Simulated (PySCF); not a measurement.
Screening by computed properties: pick the candidate that meets the target.

Species are written as SMILES; each is one conformer at its optimised geometry, gas phase, non-relativistic unless stated; the electronic structure was computed with PySCF and density fitting.

The conformers computed, where there is a choice (atom-mapped SMILES and torsion angles):
- `[CH3:1][CH:2]([CH3:3])[C:4]([CH3:5])([CH3:6])[C:7]#[N:8]`: C1–C2–C4–C5 -57°
- `[CH3:1][O:2][c:3]1[cH:4][cH:5][cH:6][c:7]([C:8](=[O:9])[F:10])[cH:11]1`: C1–O2–C3–C4 180°, C6–C7–C8–O9 -179°
- `[N:1]#[C:2][CH2:3][C:4]([NH2:5])=[S:6]`: C2–C3–C4–N5 -2°, H–N5–C4–C3 180°, H–N5–C4–C3 1°
- `[CH3:1][CH:2]([CH3:3])[NH2:4]`: H–N4–C2–C1 178°, H–N4–C2–C1 61°
- `[CH3:1][Si:2]([CH3:3])([CH3:4])[C:5]([F:6])([F:7])[Br:8]`: C1–Si2–C5–F6 178°
- `[CH3:1][CH:2]([CH3:3])[CH2:4][CH2:5][S:6](=[O:7])(=[O:8])[OH:9]`: C1–C2–C4–C5 55°, C2–C4–C5–S6 58°, C4–C5–S6–O7 51°, H–O9–S6–C5 121°
- `[NH2:1][c:2]1[cH:3][n:4][s:5][cH:6]1`: H–N1–C2–C3 29°, H–N1–C2–C3 161°

The conformers of `C1CCN(C2CC2)C1` aren't listed.

Problem. Wanted: HOMO–LUMO gap above 9.8 eV (CAM-B3LYP/def2-SVPD) and dipole moment above 4 D (CAM-B3LYP/def2-SVPD), at PBE0-D3(BJ)/def2-SVP geometries. Which candidate meets both?
A. `C=[Se]`
B. `COC1=CC(C(=O)F)=CC=C1`
C. `N#CCC(N)=S`
D. `FC(Br)([Si](C)(C)C)F`
E. `CC(C)C(C)(C)C#N`
F. `C([SiH3])#N`
G. `C(C)(C)N`

Solution. E. Computed values:
```
              species  HOMO–LUMO gap  dipole moment
               C=[Se]        6.05 eV         1.55 D
COC1=CC(C(=O)F)=CC=C1        7.35 eV         3.22 D
           N#CCC(N)=S        7.58 eV         0.91 D
             C(C)(C)N        9.73 eV         1.32 D
 FC(Br)([Si](C)(C)C)F        9.96 eV         2.97 D
      CC(C)C(C)(C)C#N       11.54 eV         4.11 D
          C([SiH3])#N       11.75 eV         3.61 D
```

Problem. Wanted: static isotropic polarisability between 42 au and 94 au (CAM-B3LYP/def2-SVPD) and lowest triplet excitation (Tamm–Dancoff) below 4 eV (TDA CAM-B3LYP/def2-SVPD), at PBE0-D3(BJ)/def2-SVP geometries. Which candidate meets both?
A. `C=[Se]`
B. `[F][GeH3]`
C. `N#CCC(N)=S`
D. `COC1=CC(C(=O)F)=CC=C1`
E. `C([Si](C)(C)C)(Br)(F)F`
F. `C(CC(C)C)S(O)(=O)=O`
G. `N#C[SiH3]`

Solution. C. Computed values:
| species | static isotropic polarisability | lowest triplet excitation (Tamm–Dancoff) |
| --- | --- | --- |
| [F][GeH3] | 31.9 au | 7.36 eV |
| C=[Se] | 41.2 au | 1.35 eV |
| N#C[SiH3] | 42.8 au | 5.76 eV |
| N#CCC(N)=S | 71.5 au | 3.17 eV |
| C(CC(C)C)S(O)(=O)=O | 91.0 au | 7.69 eV |
| C([Si](C)(C)C)(Br)(F)F | 97.8 au | 5.32 eV |
| COC1=CC(C(=O)F)=CC=C1 | 101.8 au | 3.43 eV |

Problem. Wanted: electronic spatial extent ⟨r²⟩ about the centre of nuclear charge between 500 bohr² and 900 bohr² (CAM-B3LYP/def2-SVPD) and smallest rotational constant below 1.8 GHz (PBE0-D3(BJ)/def2-SVP), at PBE0-D3(BJ)/def2-SVP geometries. Which candidate meets both?
A. `COc1cccc(C(=O)F)c1`
B. `N#C[SiH3]`
C. `NC1=CSN=C1`
D. `N#CCC(N)=S`
E. `CC(C)N`
F. `C[Si](C)(C)C(F)(F)Br`
G. `CC(C)C(C)(C)C#N`

Solution. D. Computed values:
```csv
species,electronic spatial extent ⟨r²⟩ about the centre of nuclear charge,smallest rotational constant
N#C[SiH3],274 bohr²,4.928 GHz
CC(C)N,334 bohr²,4.689 GHz
NC1=CSN=C1,610 bohr²,1.927 GHz
N#CCC(N)=S,806 bohr²,1.346 GHz
CC(C)C(C)(C)C#N,1011 bohr²,1.652 GHz
C[Si](C)(C)C(F)(F)Br,1711 bohr²,0.733 GHz
COc1cccc(C(=O)F)c1,1905 bohr²,0.549 GHz
```

Problem. Wanted: lowest singlet excitation between 4 eV and 6.3 eV (TDDFT CAM-B3LYP/def2-SVPD) and vertical ionisation energy above 9.2 eV (ΔSCF CAM-B3LYP/def2-SVPD), at PBE0-D3(BJ)/def2-SVP geometries. Which candidate meets both?
A. `C1CCN(C2CC2)C1`
B. `CC(C)CCS(=O)(=O)O`
C. `CC(C)N`
D. `N#CCC(N)=S`
E. `[SiH3]C#N`
F. `s1ncc(c1)N`
G. `C[Si](C(F)(F)Br)(C)C`

Solution. G. Computed values:
| species | lowest singlet excitation | vertical ionisation energy |
| --- | --- | --- |
| N#CCC(N)=S | 3.47 eV | 8.93 eV |
| s1ncc(c1)N | 4.84 eV | 8.35 eV |
| C[Si](C(F)(F)Br)(C)C | 6.08 eV | 10.38 eV |
| C1CCN(C2CC2)C1 | 6.25 eV | 8.20 eV |
| CC(C)N | 6.39 eV | 9.43 eV |
| [SiH3]C#N | 6.99 eV | 12.43 eV |
| CC(C)CCS(=O)(=O)O | 8.00 eV | 11.09 eV |

Wall time of the runs: PBE0-D3(BJ)/def2-SVP geometry optimisation (7 runs, 6 to 21 atoms), 4 s to 4.8 min each; TDDFT CAM-B3LYP/def2-SVPD (11 runs, 4 to 21 atoms), 7.1 s to 11 min each. They ran on one thread of Arm Neoverse V2 or Intel Xeon Platinum 8259CL (where recorded). This isn't a like-for-like benchmark. Some hosts were shared, so the times are rough.
